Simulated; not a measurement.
Reactions of C₃H₉BO₂ (`CCB(O)OC`).

Gas-phase electronic energies from the program, PBE0-D4/def2-TZVP geometries. CCSD(T)/CBS adds triple-zeta CCSD(T) − MP2 to the extrapolated MP2 energy (def2 sets, frozen cores). This one scheme is used for every species. Functionals use def2-TZVPP. B3LYP here is the variant with VWN-RPA as its local correlation; programs differ in this. For Br, Ti outer-core shells are correlated without core-valence functions, which leaves a few kJ/mol of doubt a bond. Scalar relativity is left out up to krypton. One conformer a species, not always the lowest.

```csv
reaction,B3LYP-D4 (kJ/mol)
`CCB(O)OC` + `CF` → `COB(O)F` + `CCC`,-189
`CCB(O)OC` + `CCCCCC(C)C` → `CCCCCC(C)(C)C` + `COB(C)O`,-11
`CCB(O)OC` + `SC1[SiH2]S1` → `CC1(S)[SiH2]S1` + `COB(C)O`,-17
`CCB(O)OC` + HBr → `COB(O)Br` + `CC`,-78
`CCB(O)OC` + `N[Si]Br` → `COB(O)Br` + `CC[Si]N`,77
`CCB(O)OC` + `C[O][Ti]([OH])([O]C)[O]C` → `CCB(O)O` + `C[O][Ti]([O]C)([O]C)[O]C`,-10
`CCB(O)OC` + `[SiH3][O][Zn][O][SiH3]` → `CCB(O)O[SiH3]` + `C[O][Zn][O][SiH3]`,26
`CCB(O)OC` + `CO[SiH2]P` → `COB(C)O` + `CCO[SiH2]P`,-23
`CCB(O)OC` + `C=CCC(C)C` → `COB(O)C(C)C` + `C=CCCC`,8
`CCB(O)OC` + `N[Si](N)(N)Cl` → `COB(N)O` + `CC[Si](N)(N)Cl`,-29
```

Q: Give the CCSD(T)/CBS values in the same order. (Best estimate.)

A: Computed: -194, -15, -18, -78, 73, -9, 31, -23, 9, -28 kJ/mol.

Largest T1 diagnostic: 0.022, for `C[O][Ti]([OH])([O]C)[O]C`.

Wall-clock times of runs on species here: PBE0-D4/def2-TZVP vibrational analysis (15 runs), 3.5 s to 4.5 min each. They ran on 2 to 4 threads of various AMD EPYC, Arm Neoverse and Intel Xeon processors (where recorded), plus one NVIDIA H100 GPU for 2 of the runs. Some shared hosts and GPUs; development build.
